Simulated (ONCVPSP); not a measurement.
How hard is this Al ONCV potential?

```json
{
  "Element": "Al (Z = 13)",
  "Generator": "ONCVPSP 4.0.1",
  "Type": "optimised norm-conserving Vanderbilt (ONCV)",
  "Functional": "PBE",
  "Relativity": "scalar-relativistic",
  "Frozen core": "[Ne]",
  "Valence charge": "3",
  "Reference configuration": "3s1.75 3p1.25",
  "Partial waves": "3s: rc 2.05 bohr, ncon 3, nbas 8, qcut 3.4 1/bohr, 2 projectors, debl 2.6 Ha; 3p: rc 2.15 bohr, ncon 4, nbas 7, qcut 3.4 1/bohr, 2 projectors, debl 2.2 Ha; d scattering state at 0.03 Ha: rc 2.15 bohr, ncon 5, nbas 8, qcut 4 1/bohr, 1 projector",
  "Local potential": "polynomial inside 1.40 bohr (lpopt 5, dvloc0 4 Ha)",
  "Core correction": "Teter function fitted to the true core (icmod 2), fcfact 0.55"
}
```

For each optimised wave give the share of its norm inside rc, the residual kinetic energy above qcut (Ha) and the cutoffs (Ha) for errors of 10, 1, 0.1 and 0.01 mHa per electron.

```
         wave  norm inside rc  residual KE  10 mHa  1 mHa  0.1 mHa  0.01 mHa
           3s           0.352      2.8e-04     2.9    4.9     10.9      45.9
s projector 2           0.138      2.3e-02     6.6   20.6     56.8      83.1
           3p           0.199      4.4e-05     1.3    2.1      4.6      10.9
p projector 2           0.156      4.6e-03     4.3    7.3     22.8      42.6
d projector 1           0.006      3.9e-05     0.5    2.3      6.2      17.3
```

The occupied waves need 4.9 Ha and 11 Ha for 1 and 0.1 mHa. Rows with under 1 % of the norm inside rc give no meaningful cutoff. The cutoffs count occupied waves only; projector 2 of the s channel, the hardest unoccupied one, needs 21 Ha at the loose tolerance.

The ONCVPSP run behind this took 3 s of wall time on one thread (processor not recorded).
